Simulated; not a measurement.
Ionisation ladder of tungsten, from W I to W XXII. Each ion is in the ground configuration listed by NIST, and IE = E(next ion) - E(this ion). Calculated with a radial shooting solver on a logarithmic mesh with Libxc functionals: non-relativistic Kohn-Sham, LDA (Slater exchange, Perdew-Wang correlation), spin-unpolarised, spherical densities, point nucleus; relativity is left out, which matters for an element this heavy.

species           configuration  E (hartree)  IE, Delta-SCF (eV)  -e(HOMO) (eV)  HOMO  <r> HOMO (bohr)  IE, NIST (eV)       kind  error (eV)
W I           [Xe] 4f14 5d4 6s2  -15283.4177               7.896          4.938    6s             3.50          7.864       exp.      +0.032
W II          [Xe] 4f14 5d4 6s1  -15283.1276              14.208         10.970    6s             3.22           16.4  semi-emp.      -2.162
W III             [Xe] 4f14 5d4  -15282.6055              26.443         20.810    5d             1.84           26.0  semi-emp.      +0.443
W IV              [Xe] 4f14 5d3  -15281.6337              38.500         32.284    5d             1.73           38.2  semi-emp.      +0.300
W V               [Xe] 4f14 5d2  -15280.2189              51.575         44.883    5d             1.64           51.6  semi-emp.      -0.025
W VI              [Xe] 4f14 5d1  -15278.3235              65.500         58.407    5d             1.57          64.77  semi-emp.      +0.730
W VII                 [Xe] 4f14  -15275.9165              132.63         113.11    5p             1.23          122.0  semi-emp.       +10.6
W VIII                [Xe] 4f13  -15271.0424              129.46         133.52    5p             1.19            141  semi-emp.       -11.7
W IX     [Kr] 4d10 4f14 5s2 5p4  -15266.2848              158.65         149.30    5p             1.18            160  semi-emp.        -1.6
W X      [Kr] 4d10 4f14 5s2 5p3  -15260.4546              177.63         168.07    5p             1.16            179  semi-emp.        -1.4
W XI     [Kr] 4d10 4f14 5s2 5p2  -15253.9269              219.44         187.25    5p             1.15            209  semi-emp.       +10.5
W XII    [Kr] 4d10 4f13 5s2 5p2  -15245.8626              194.22         210.16    5p             1.12            232  semi-emp.       -37.4
W XIII       [Kr] 4d10 4f14 5s2  -15238.7253              266.39         249.38    4f            0.560            258  semi-emp.        +8.1
W XIV        [Kr] 4d10 4f13 5s2  -15228.9356              301.41         280.17    5s             1.03            291  semi-emp.       +10.7
W XV         [Kr] 4d10 4f12 5s2  -15217.8592              337.88         305.79    5s             1.01            325  semi-emp.       +12.6
W XVI        [Kr] 4d10 4f11 5s2  -15205.4421              343.38         332.14    5s            0.993            362  semi-emp.       -18.5
W XVII       [Kr] 4d10 4f11 5s1  -15192.8232              365.85         354.63    5s            0.982            388  semi-emp.       -22.1
W XVIII          [Kr] 4d10 4f11  -15179.3785              430.69         410.84    4f            0.515            421  semi-emp.       +10.0
W XIX            [Kr] 4d10 4f10  -15163.5508              471.28         450.77    4f            0.504            462  semi-emp.        +9.2
W XX              [Kr] 4d10 4f9  -15146.2316              513.15         492.00    4f            0.495            503  semi-emp.       +10.5
W XXI             [Kr] 4d10 4f8  -15127.3737              556.26         534.50    4f            0.486            543  semi-emp.       +12.9
W XXII            [Kr] 4d10 4f7  -15106.9314              600.60         578.23    4f            0.477            595  semi-emp.        +6.1

Reference values: NIST Atomic Spectra Database (exp. = measured, semi-emp. = semi-empirical, theory = theoretical value adopted there). Errors are taken from the NIST values before rounding. The ionisation energy per charge of the ion left behind rises most, in proportion, at W VII ([Xe] 4f14), from 10.917 to 18.947 eV. Against the entries that are not theoretical the mean signed error is -0.5 % and the largest -16.1 %. Relativity is left out here, which matters for elements this heavy. Spin polarisation and multiplet splitting are left out, so open shells lie too high by an amount that depends on their filling. Where the value falls from one ion to the next, the NIST configurations are not the lowest of this model.

Beside tabulated values, note that spin-unpolarised runs miss the spin-polarisation part of the exchange energy of open shells.

Run times: 23 timed runs behind this took 0.09 to 0.14 s of wall time each (median 0.11 s), on one thread (processor not recorded).
